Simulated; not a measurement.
Reactions of `F[CH](S)[AlH][SiH3]`.

Isolated molecules relaxed with PBE0-D4/def2-TZVP; ΔE leaves out vibrations. CCSD(T)/CBS is the MP2 limit (def2-TZVPP, def2-QZVPP) plus CCSD(T) − MP2 in def2-TZVPP, frozen cores. This one scheme is used for every species. Functionals use def2-TZVPP. B3LYP here is the variant with VWN-RPA as its local correlation; programs differ in this. Each species was taken in one conformer, which may not be the lowest. Close contacts that the SMILES don't draw, and that count in the energies: Al···S 2.55 Å in `F[CH](S)[AlH][SiH3]`; H···Al 1.82 Å in `[AlH2][SiH2][O][AlH][SiH3]`.

```
                                                                      reaction  HF/CBS(def2) (kcal/mol)  MP2/CBS(def2) (kcal/mol)  B3LYP-D4 (kcal/mol)  CCSD(T)/CBS(def2) (kcal/mol)
      `F[CH](S)[AlH][SiH3]` + `C=N[SiH2]C` → `C=N[SiH2][AlH][SiH3]` + `CC(F)S`                      3.5                      10.1                  7.6                           7.9
              `F[CH](S)[AlH][SiH3]` + `C=CCl` → `[SiH3][AlH][Cl]` + `C=CC(F)S`                    -57.1                     -49.3                -47.2                         -48.6
                       `F[CH](S)[AlH][SiH3]` + HCl → `[SiH3][AlH][Cl]` + `FCS`                    -49.5                     -40.0                -39.4                         -39.3
            `F[CH](S)[AlH][SiH3]` + `[SiH3]S` → `[SiH3][AlH][S][SiH3]` + `FCS`                    -35.1                     -31.3                -29.8                         -30.4
`F[CH](S)[AlH][SiH3]` + `O[SiH2][AlH2]` → `[AlH2][SiH2][O][AlH][SiH3]` + `FCS`                    -44.2                     -51.0                -48.1                         -50.2
                       `F[CH](S)[AlH][SiH3]` + NH₃ → `NC(F)S` + `[AlH2][SiH3]`                      4.3                      14.7                 12.1                          13.5
```

Largest T1 diagnostic: 0.015, for `[AlH2][SiH2][O][AlH][SiH3]`.

Wall times of runs on species here (2 to 13 atoms): PBE0-D4/def2-TZVPP single point (16 runs), 0.2 to 7 s each on 2 to 4 threads; CCSD(T)/def2-QZVPP single point (4 runs), 0.95 to 41 s each on 2 to 4 threads, plus one NVIDIA H100 GPU for one of the runs; PBE0-D4/def2-TZVP relaxation (16 runs), 0.65 s to 4 min each on 2 to 4 threads; PBE0-D4/def2-TZVP vibrational analysis (14 runs), 1.5 s to 5 min each on 2 to 4 threads. They ran on various AMD EPYC, Arm Neoverse and Intel Xeon processors (where recorded). Some hosts and some GPUs were shared with other jobs. The program was a development build.
